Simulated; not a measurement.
## Energy profile

The step: CH₇NSi ([CH3][NH][SiH3]) + H₂S → SiH₄S ([SiH3][SH]) + CH₅N ([CH3][NH2]); bonds formed: Si1–S8, N2–H7; bonds broken: Si1–N2, H7–S8 (atoms numbered as in the saddle structure below).

```tsv
atom	x (Å)	y (Å)	z (Å)
Si1	-0.9565	0.1102	1.0779
N2	-0.2547	0.3701	-0.6087
C3	0.2009	-0.8476	-1.2925
H4	-1.3554	1.3873	1.6920
H5	-0.1698	-0.8760	1.8358
H6	-2.2264	-0.5873	0.6774
H7	0.6252	0.9817	-0.2429
S8	1.6178	1.5444	1.2179
H9	-0.8781	0.9151	-1.1992
H10	-0.6103	-1.5701	-1.3906
H11	1.0036	-1.2874	-0.6994
H12	0.5917	-0.6008	-2.2791
H13	2.4119	0.4604	1.2113
```

Electronic energies by CCSD(T) at an estimated basis limit (MP2 extrapolated from triple and quadruple zeta, plus CCSD(T) − MP2 in triple zeta), on PBE0-D4/def2-TZVP structures; CH9NSSi, singlet; no counterpoise correction. Computed with an electronic-structure code (basis: def2-TZVPP and def2-QZVPP); correlated methods freeze the cores. Extrapolation: Hartree–Fock as exp(−7.88 √X), correlation as X^−2.97.

(1) Give the profile in kcal/mol, counted from the separated reactants. (Judge from chemistry; the value comes from the calculation.)

No T1 diagnostic of these runs exceeds 0.011.

## Answers

(1) By the calculation:
```csv
point,kcal/mol
"separated: CH7NSi (linked as [CH3][NH][SiH3]; Si1, N2, C3, H4, H5, H6, H9, H10, H11, H12; singlet) + H2S (H7, S8, H13; singlet)",0.00
start structure,-3.29
saddle,14.06
end structure,-7.85
"separated: SiH4S (linked as [SiH3][SH]; Si1, H4, H5, H6, S8, H13; singlet) + CH5N (linked as [CH3][NH2]; N2, C3, H7, H9, H10, H11, H12; singlet)",-2.44
```

For scale, one of the runs: CCSD(T)/def2-TZVPP, 272 basis functions, launched by `dft run in.yaml --threads 8 --pin off --events-out ev --progress --plain --max-ram 19148MiB`. Time: 22 s of wall clock on 8 CPU threads of an Intel Xeon 6975P-C; the host was shared. Peak host memory: 7.5 GiB.
